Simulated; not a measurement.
Reactions of CH4OSSn (`C[S][Sn][OH]`).

Isolated molecules relaxed with PBE0-D4/def2-TZVP; ΔE leaves out vibrations. CCSD(T)/CBS adds triple-zeta CCSD(T) − MP2 to the extrapolated MP2 energy (def2 sets, frozen cores). This one scheme is used for every species. DFT in def2-TZVPP. Elements past krypton have def2 core potentials. For Br, Cd, Ge, I, Sn outer-core shells are correlated without core-valence functions, which leaves a few kJ/mol of doubt a bond. Scalar relativity is left out up to krypton. One conformer a species, not always the lowest.

```tsv
reaction	CCSD(T)/CBS(def2) (kJ/mol)
`C[S][Sn][OH]` + `CB(Cl)Br` → `[OH][Sn][Cl]` + `CSB(C)Br`	?
`C[S][Sn][OH]` + `OBS` → `[OH][Sn][OH]` + `CSBS`	57
`C[S][Sn][OH]` + HI → `CI` + `[OH][Sn][SH]`	?
`C[S][Sn][OH]` + `[SiH3][O][GeH2][SH]` → `C[S][Sn][SH]` + `[OH][GeH2][O][SiH3]`	-30
`C[S][Sn][OH]` + `CO[Si]C` → `C[O][Sn][OH]` + `C[Si]SC`	36
`C[S][Sn][OH]` + `C[O][Sn]([NH2])([F])[F]` → `C[S][Sn][NH2]` + `C[O][Sn]([OH])([F])[F]`	17
`C[S][Sn][OH]` + `CC(C)[O][Al]([F])[Cl]` → `CC(C)[O][Sn][OH]` + `C[S][Al]([F])[Cl]`	54
`C[S][Sn][OH]` + `[F][Al]([Cl])[Cl]` → `C[S][Sn][F]` + `[OH][Al]([Cl])[Cl]`	-1
`C[S][Sn][OH]` + `[OH][Cd][O][SiH3]` → `[OH][Sn][O][SiH3]` + `C[S][Cd][OH]`	-57
`C[S][Sn][OH]` + `F[SiH2][GeH3]` → `[OH][Sn][F]` + `CS[SiH2][GeH3]`	?
```

Problem. Fill in the missing values. (Estimate.)

Solution. Computed: `C[S][Sn][OH]` + `CB(Cl)Br` → `[OH][Sn][Cl]` + `CSB(C)Br`: -45.4 kJ/mol; `C[S][Sn][OH]` + HI → `CI` + `[OH][Sn][SH]`: -14.5 kJ/mol; `C[S][Sn][OH]` + `F[SiH2][GeH3]` → `[OH][Sn][F]` + `CS[SiH2][GeH3]`: +50.4 kJ/mol.

Largest T1 diagnostic: 0.018, for `[OH][Sn][F]`.

Wall-clock times of runs on species here (2 to 14 atoms): PBE0-D4/def2-TZVPP single point (31 runs), 0.35 to 15 s each on 2 to 4 threads, plus one NVIDIA H100 GPU for 2 of the runs; PBE0-D4/def2-TZVP vibrational analysis (24 runs), 3.6 s to 3.9 min each on 2 to 4 threads, plus one NVIDIA H100 GPU for 2 of the runs. They ran on various AMD EPYC, Arm Neoverse and Intel Xeon processors (where recorded). Some hosts and some GPUs were shared with other jobs. The program was a development build.
